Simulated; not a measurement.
Reactions of F$_{2}$GeH$_{4}$Si, SMILES `F[SiH](F)[GeH3]`.

Gas-phase electronic energies from the program, PBE0-D4/def2-TZVP geometries. CCSD(T)/CBS is the MP2 limit (def2-TZVPP, def2-QZVPP) plus CCSD(T) − MP2 in def2-TZVPP, frozen cores. This one scheme is used for every species. For Ge, Se outer-core shells are correlated without core-valence functions, which leaves a few kJ/mol of doubt a bond. Scalar relativity is left out up to krypton. One conformer a species, not always the lowest.

**Question.** Order these by ΔE at CCSD(T)/CBS, lowest first. (Best estimate.)
A. `F[SiH](F)[GeH3]` → `F[Si]F` + GeH₄
B. `F[SiH](F)[GeH3]` + `N=CBO` → `OB/C=[N]/[GeH3]` + `F[SiH2]F`
C. `F[SiH](F)[GeH3]` + H₂S → `F[SiH](S)[GeH3]` + H–F
D. `F[SiH](F)[GeH3]` + `OCF` → `OC(F)[SiH](F)F` + GeH₄
E. `F[SiH](F)[GeH3]` + `[SiH3]S` → `F[SiH](F)S[SiH3]` + GeH₄
F. `F[SiH](F)[GeH3]` + H₂Se → `[GeH3][SeH]` + `F[SiH2]F`

**Answer.** E (-16.1 kcal/mol), F (-12.4 kcal/mol), B (+4.4 kcal/mol), D (+7.7 kcal/mol), C (+18.0 kcal/mol), A (+34.9 kcal/mol).

Largest T1 diagnostic: 0.015, for `F[Si]F`.

Wall times of runs on species here: PBE0-D4/def2-TZVP vibrational analysis (11 runs), 1.2 to 78 s each. They ran on 2 to 4 threads of various AMD EPYC, Arm Neoverse and Intel Xeon processors (where recorded). Some shared hosts; development build.
